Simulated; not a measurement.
The numbers below are computed, except where a source is named.
Ge XIV, 19 electrons, occupied as [Ne] 3s2 3p5 3d2 (not the ground configuration).

Level of theory: scalar-relativistic Kohn-Sham, BLYP, spin-polarised, spherical densities, finite nucleus; open shells are filled with parallel spins first; Fermi nuclear charge, rms radius 4.0742 fm (a radial shooting solver on a logarithmic mesh with Libxc functionals).

Energy parts (eV):
part                       energy
total                  -54967.591
kinetic                 56019.208
electron-nucleus      -124491.065
Hartree                 15321.437
exchange-correlation    -1817.170

Orbitals (lengths in bohr, moments of r in powers of bohr; r(90%) holds 90 % of the orbital's charge):
orbital	occ.	eigenvalue (eV)	r(90%)	<1/r>
1s up	1	-11378.73	0.0840	32.38
1s down	1	-11377.81	0.0840	32.38
2s up	1	-1788.284	0.323	7.128
2s down	1	-1784.618	0.323	7.137
2p up	3	-1616.379	0.299	6.984
2p down	3	-1613.139	0.298	6.992
3s up	1	-525.8861	0.821	2.568
3s down	1	-518.3568	0.825	2.554
3p up	3	-471.6057	0.834	2.467
3p down	2	-464.0647	0.839	2.453
3d up	2	-387.4099	0.817	2.295
3d down	0	-379.7133	0.824	2.287

The highest occupied level is 3d up at -387.41 eV. The spin density at the nucleus is -1.618 e/bohr^3 (1s -1.531, 2s -3.574, 3s 3.487). Spin moment in Bohr magnetons: 3. The electron density at the nucleus is 3.22e+04 e/bohr^3 (large components only).

Timing: the run behind this needed 0.14 s of wall time on one thread (processor not recorded).
